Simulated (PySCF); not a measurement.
A TDDFT job was run through a driver script with this input:

```
{"job": {"kind": "uv", "xc": "PBE0", "basis": "def2-SVPD", "nstates": 8, "ntriplets": 3}, "charge": 0, "multiplicity": 1}
C     -1.387101     0.459700     0.195627
C     -1.231964    -0.859576     0.577835
S      0.118389    -1.868312     0.570596
Ga     1.920642    -0.570992    -0.302526
O      0.821903     0.949084    -0.505618
C     -0.386413     1.280571    -0.309409
H     -2.371309     0.892256     0.300826
H     -2.111591    -1.366203     0.959251
H      2.321820    -1.012063    -1.728060
H      2.964083    -0.215561     0.779181
H     -0.653035     2.313766    -0.563666
```

The program printed:

```
coarse grid: 46816 points
cycle   1  E = -2514.4042788829  dE =  3.507e-01  |g| = 7.600e-01  |ddm| = 5.648e+00
cycle   2  E = -2514.1296495198  dE =  2.746e-01  |g| = 1.410e+00  |ddm| = 2.465e+00
cycle   3  E = -2514.4886231035  dE = -3.590e-01  |g| = 2.632e-01  |ddm| = 1.711e+00
cycle   4  E = -2514.5031595891  dE = -1.454e-02  |g| = 5.150e-02  |ddm| = 4.280e-01
cycle   5  E = -2514.5035526409  dE = -3.931e-04  |g| = 2.644e-02  |ddm| = 1.188e-01
cycle   6  E = -2514.5037410213  dE = -1.884e-04  |g| = 6.225e-03  |ddm| = 5.175e-02
cycle   7  E = -2514.5037532579  dE = -1.224e-05  |g| = 1.274e-03  |ddm| = 1.562e-02
cycle   8  E = -2514.5037536841  dE = -4.261e-07  |g| = 4.678e-04  |ddm| = 3.830e-03
final grid: 96728 points
cycle   9  E = -2514.5037824784  dE =  6.819e-08  |g| = 8.119e-04  |ddm| = 9.749e-03
cycle  10  E = -2514.5037820286  dE =  4.498e-07  |g| = 1.450e-03  |ddm| = 4.453e-03
cycle  11  E = -2514.5037826722  dE = -6.436e-07  |g| = 6.808e-05  |ddm| = 3.001e-03
cycle  12  E = -2514.5037826733  dE = -1.139e-09  |g| = 1.149e-05  |ddm| = 1.408e-04
cycle  13  E = -2514.5037826733  dE = -2.456e-11  |g| = 8.052e-06  |ddm| = 4.423e-05
converged SCF energy = -2514.5037826733

Static polarisability (au): isotropic 90.236, principal 64.125 99.604 106.980

Singlet excitations
state   eV       nm        f      main configurations
  1   3.3738    367.5   0.06450   H->L 0.95
  2   3.3914    365.6   0.00063   H-1->L 0.98
  3   4.8068    257.9   0.12673   H-2->L 0.94
  4   4.9423    250.9   0.00012   H-3->L 0.94
  5   5.7914    214.1   0.00448   H->L+1 0.94
  6   6.0603    204.6   0.00005   H-5->L 0.90
  7   6.2530    198.3   0.00016   H->L+2 0.92
  8   6.3885    194.1   0.02678   H-4->L 0.89

Triplet excitations (Tamm-Dancoff, eV): 2.1549 3.0999 4.2637
```

Method used: TDDFT PBE0/def2-SVPD, vertical, gas phase, core orbitals frozen in the response (PySCF 2.14.0, density-fitted response routines). Isolated species at its GFN2-xTB geometry, gas phase. The PBE0/def2-SVPD calculation is non-relativistic and has no spin–orbit coupling, an omission that weighs most on gallium.

**Question.** How many basis functions and electrons does this run hold?

**Answer.** 188 basis functions for 78 electrons in 39 doubly occupied orbitals.

**Question.** How much of the mean polarisability do the listed states account for?

**Answer.** The sum over states Σ f/ΔE² (ΔE in hartree) gives 8.89 au, 10% of the total; the rest comes from higher roots of the same response equations.

**Question.** Give the energy of state 2 in hartree, cm⁻¹ and kJ/mol.

**Answer.** 0.12463 hartree, 27353 cm⁻¹, 327.2 kJ/mol.

**Question.** What is the total energy of state 2 at this geometry?

**Answer.** -2514.50378 + 0.12463 = -2514.37915 hartree.

**Question.** What is the polarisability anisotropy, √(½[(α1 − α2)² + (α2 − α3)² + (α3 − α1)²])?

**Answer.** 39.68 au.

**Question.** Which species is it?

**Answer.** `C1=C[S][GaH2-][O+]=C1` (C3H5GaOS), point group Cs.

The SCF starts on a coarse grid; the energy jumps when the final grid takes over, and dE counts afresh there. H and L stand for HOMO and LUMO.

The TDDFT PBE0/def2-SVPD run behind this (11 atoms in its input) needed 29 s on one thread of Arm Neoverse V2, with a peak memory of 0.75 GiB. The host was shared with other jobs.
